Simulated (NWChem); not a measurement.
```csv
,SMILES,formula,geometry optimised at
A,C[Te]O[SiH3],CH6OSiTe,PBE0/def2-SVP
B,C=CCBF,C3H6BF,PBE0/def2-SVP
C,[F][V](=[NH])([NH2])[F],VN2H3F2,PBE-D3(BJ)/def2-SVP
D,CCCC#N,C4H7N,PBE-D3(BJ)/def2-SVP
```

Task: Rank by dipole moment, lowest first, as NWChem gives it at r2SCAN0/def2-SVP; def2 core potentials past Kr. Flexible species stand in one conformer each, which need not be the lowest.

Result: B (0.91 D), A (2.12 D), C (3.28 D), D (4.19 D)
